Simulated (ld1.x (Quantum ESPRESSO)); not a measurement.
**potassium: excitation energies, all-electron against TM**

* Element: potassium
* Generator: ld1.x (Quantum ESPRESSO) 7.5
* Type: norm-conserving Troullier–Martins (Kleinman–Bylander form)
* Functional: PBE
* Relativity: fully relativistic
* Frozen core: [Ne]
* Valence charge: 9
* Reference configuration: 3s2 3p6 4s0.75 4p0.25
* Partial waves: 3s (bound): rc 1.40 bohr; 3p (bound): rc 2.25 bohr; 3d channel at 0.3 Ry: rc 2.35 bohr
* Local potential: all-electron potential smoothed inside 1.15 bohr (lloc = -1)
* Core correction: Bessel-smoothed model core inside 1.45 bohr

Open shells are filled in proportion to 2j + 1 (rel_dist='average').

Occupied shells without a wave of their own: 4p, 4s. They enter only through the test configuration that unscreens the potential, and ld1.x also counts them in the model core charge.

Energies are relative to the spin-unpolarised reference configuration 3s2 3p6 4s0.75 4p0.25; without spin polarisation the order of configurations can differ from experiment.

ld1.x takes every shell without a wave as core, so the model core holds the 4p, 4s electrons as well and exchange and correlation see them twice. This cancels in the reference configuration, but the file is broken for other ones, and its errors say nothing about a proper core correction.

```
valence configuration  charge  ΔE all-electron (eV)  error AE − PS (meV)
      3s2 3p6 4s1 4p0       0                -0.381                 +5.8
      3s2 3p6 4s0 4p0      +1                 3.934                 -213
    3s2 3p6 4s0.5 4p0    +0.5                 1.261                  -55
      3s2 3p5 4s1 4p0      +1                24.550                  +33
      3s2 3p6 4s0 4p1       0                 1.172                  -47
      3s1 3p6 4s1 4p0      +1                41.613                  +28
```

Levels in the configuration 3s2 3p6 4s0 4p1:

```tsv
level	all-electron (eV)	pseudo (eV)
3s j=1/2	-36.819	-36.797
3p j=1/2	-20.448	-20.426
3p j=3/2	-20.181	-20.158
4p j=1/2	-1.393	-1.339
4p j=3/2	-1.385	-1.331
```

The run behind this took 1.5 s on one thread (processor not recorded).
